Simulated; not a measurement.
Dynamic dipole polarisability and lines of the cobalt ion Co25+, [He]. Method: scalar-relativistic Kohn-Sham, LB94 model potential, spin-polarised, spherical densities, finite nucleus; Fermi nuclear charge, rms radius of each element as measured or else 0.836 A^(1/3) + 0.57 fm; computed with a radial shooting solver on a logarithmic mesh with Libxc functionals. Time-dependent linear response with the Hartree and adiabatic LDA kernel, continuum included through the Sternheimer equations, no spin-orbit coupling, so fine structure and intercombination lines are absent. Lines are the poles of the dipole polarisability below minus the highest occupied eigenvalue, found on a grid refined at the orbital gaps; the lowest seven at most are given, and weak or close lines can be missed. The first line takes the name of the lowest orbital gap if no other gap lies below it; otherwise a line is named after a gap within 0.6 % of it, if that gap stands alone.

photon energy (eV)  alpha (bohr^3)
0                       0.00001735
155.89                  0.00001735
779.45                  0.00001751
1403.0                  0.00001790
2026.6                  0.00001855
2650.1                  0.00001952
3273.7                  0.00002093
3897.3                  0.00002297
4520.8                  0.00002603
5144.4                  0.00003092
5767.9                  0.00003984
6391.5                  0.00006125
7015.1                   0.0001984
7638.6                 -0.00007605
8262.2                   8.549e-06
8885.8                  0.00003573

Lines (eV, oscillator strength): 7232.9 (0.1714 nm, 1s-2p), f = 0.774; 8491.0 (0.1460 nm, 1s-3p), f = 0.152; 8929.8 (0.1388 nm, 1s-4p), f = 0.0564; 9133.5 (0.1357 nm, unassigned), f = 0.0273; 9244.2 (0.1341 nm, unassigned), f = 0.0153. Higher lines, where found, are left out when the end of the mesh affects them. Those listed give 77 % of the static polarisability (sum of f/w^2). Orbital energy gaps for comparison: 1s-2p 7209.1 eV; 1s-3p 8480.0 eV; 1s-4p 8923.8 eV; 1s-5p 9129.7 eV; 1s-6p 9241.6 eV.

The run behind this took 3.1 s of wall time on one thread (processor not recorded).
